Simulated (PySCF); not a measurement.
Isomers of C3H4O. Gas-phase values, no solvent. One relaxed conformer stands for each flexible species; it need not be the lowest. Strings in code marks are SMILES. All members: neutral, multiplicity 1. Level: B3LYP-D3(BJ)/def2-TZVP // M06-2X/def2-TZVP (PySCF). B3LYP has the VWN-RPA correlation part, as in Gaussian. Delta-SCF ions had no search for a lower state.  The removal energy is E(N − 1 electrons) − E(N electrons) at the parent's geometry; ε(HOMO) is measured against the vacuum level.

```json
[
 {"species": "`OC1=CC1` (H–O–C–C torsion 180°)", "−ε(HOMO) (eV)": "6.35", "vertical ionisation energy (Delta-SCF) (eV)": "withheld"},
 {"species": "`CC=C=O`", "−ε(HOMO) (eV)": "6.38", "vertical ionisation energy (Delta-SCF) (eV)": "9.02"},
 {"species": "`C=C=CO` (C–C–O–H torsion 0°)", "−ε(HOMO) (eV)": "6.45", "vertical ionisation energy (Delta-SCF) (eV)": "8.96"},
 {"species": "`CC#CO`", "−ε(HOMO) (eV)": "6.52", "vertical ionisation energy (Delta-SCF) (eV)": "9.20"},
 {"species": "`C=C1CO1`", "−ε(HOMO) (eV)": "6.82", "vertical ionisation energy (Delta-SCF) (eV)": "9.44"},
 {"species": "`C#COC`", "−ε(HOMO) (eV)": "6.84", "vertical ionisation energy (Delta-SCF) (eV)": "9.51"},
 {"species": "`OC1C=C1` (H–O–C–C torsion 97°)", "−ε(HOMO) (eV)": "7.24", "vertical ionisation energy (Delta-SCF) (eV)": "9.92"},
 {"species": "`C#CCO` (C–C–O–H torsion 51°)", "−ε(HOMO) (eV)": "7.69", "vertical ionisation energy (Delta-SCF) (eV)": "10.23"}
]
```

Q: Fit vertical ionisation energy (Delta-SCF) = a + b·x to the 7 complete rows by least squares, with x = −ε(HOMO) in eV. Give a, b and the rms residual, and predict the withheld value.

A: Means of the 7 rows: x̄ = 6.8486, ȳ = 9.4686 eV. Σ(x − x̄)² = 1.3485 and Σ(x − x̄)(y − ȳ) = 1.319, so b = 0.978 and a = ȳ − b·x̄ = 2.771 eV. The rms residual is 0.063 eV. At x = 6.35 the line gives 8.98 eV, outside the range of the fitted rows. The run for `OC1=CC1` (H–O–C–C torsion 180°) gave 8.93 eV, so the line is off by 0.05 eV, within twice the rms residual.

Codes: PySCF.
